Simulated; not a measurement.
Consider the formal exchange of groups at the Si–N bond: `O/C=N/[SiH2]Cl` + `C[SiH](S)CF` → `C[SiH](S)[SiH2]Cl` + `O/C=N/CF`.

Isolated molecules relaxed with PBE0-D4/def2-TZVP; ΔE leaves out vibrations. CBS: MP2 limit from def2 TZ/QZ plus the TZ coupled-cluster correction, frozen cores. Double bonds are as drawn, so ΔE can hold a change between cis and trans. Functionals use def2-TZVPP. Each species was taken in one conformer, which may not be the lowest.

CCSD(T)/CBS gives +19.5 kcal/mol.

Another level gave +18.3 kcal/mol. Which?
A. ωB97X-V/def2-TZVPP
B. PBE0-D4/def2-TZVPP
C. ωB97M-V/def2-TZVPP
D. CCSD/def2-TZVPP

A. ωB97X-V 18.3, CCSD/def2-TZVPP 19.4, PBE0-D4 15.7, ωB97M-V 20.5 kcal/mol.

Largest T1 diagnostic among the species: 0.013.

In def2-TZVPP, CCSD(T) changes the Hartree–Fock value by −3.0 kcal/mol (the triples alone add −0.5 kcal/mol) and MP2 changes it by −1.0 kcal/mol. From PBE to PBE0 (25 % exact exchange), in def2-TZVPP and without D4, ΔE moves by +1.0 kcal/mol.

CCSD(T)/CBS has its own doubt, a few kJ/mol and more with outer-core shells, so smaller differences from it don't rank the levels.

Wall times of runs on species here (9 to 12 atoms): PBE0-D4/def2-TZVPP single point (4 runs), 2.3 to 6 s each; CCSD(T)/def2-TZVPP single point (4 runs), 58 s to 4.8 min each. They ran on 2 to 4 threads of various Arm Neoverse and Intel Xeon processors. The hosts were shared with other jobs. The program was a development build.
